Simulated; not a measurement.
Someone proposes this structure and relaxes it. Cl3Cu3, start arrangement: octahedron, atoms in the order Cu-Cl-Cu-Cl-Cu-Cl.

```xyz
6

Cu     0.0000     0.0000     1.6208
Cl     1.6142     0.0000     0.0000
Cu     0.0000     1.6142     0.0000
Cl    -1.6142     0.0000     0.0000
Cu     0.0000    -1.6142     0.0000
Cl     0.0000     0.0000    -1.6208
```
Charge 0, spin multiplicity 1.

Method: PBE0-D3(BJ)/def2-TZVP, restricted.

After 11 energy evaluations the energy has fallen by 7.64 eV and the atoms rearrange to a network that is three-dimensional, 9 bonds (1 Cl with 2 neighbours, 2 Cl with 3 neighbours, 1 Cu with 2 neighbours, 2 Cu with 4 neighbours). Against the start: No longer counted as bonds: Cu1–Cu3 and Cu1–Cu5 (2.29 → 2.53 Å; still close, but each pair now lies across a four-ring with two Cl bridges), Cl2–Cl6 (2.29 → 3.89 Å), Cl4–Cl6 (2.29 → 3.89 Å). Newly counted as bonds: Cu3–Cu5 (3.23 → 2.43 Å). The end point (C2v): first-order saddle, 108i cm⁻¹. The lowest imaginary mode moves mainly Cl2, Cl4, Cu3, Cu5. The symmetry of the start probably held the run here.
Pushed off the saddle, the structure relaxes by a further 1.81 eV and now the atoms rearrange to a network that is planar, 9 bonds (3 Cl with 2 neighbours, 3 Cu with 4 neighbours). No longer counted as bonds: Cl2–Cu5 (2.74 → 4.01 Å), Cu3–Cl4 (2.74 → 4.01 Å). Newly counted as bonds: Cu1–Cu3 (2.53 → 2.62 Å), Cu1–Cu5 (2.53 → 2.62 Å), both slightly longer but no longer doubly bridged. The end point (D3h): minimum.

Final geometry:
```xyz
6

Cu     0.0000     0.0000     1.5133
Cl     1.9374     0.9584     1.2479
Cu     1.1746     0.5813    -0.7566
Cl    -1.9374    -0.9584     1.2479
Cu    -1.1746    -0.5813    -0.7566
Cl     0.0000     0.0000    -2.4958
```

Bonds are judged by distance (1.2 times the sum of covalent radii, 1.32 for bridging hydrogen, 1.5 where pieces are held stiffly; atoms across a flat four-ring of two O, N, S or halogen bridges, and doubly bridged s-block atoms, are not joined).
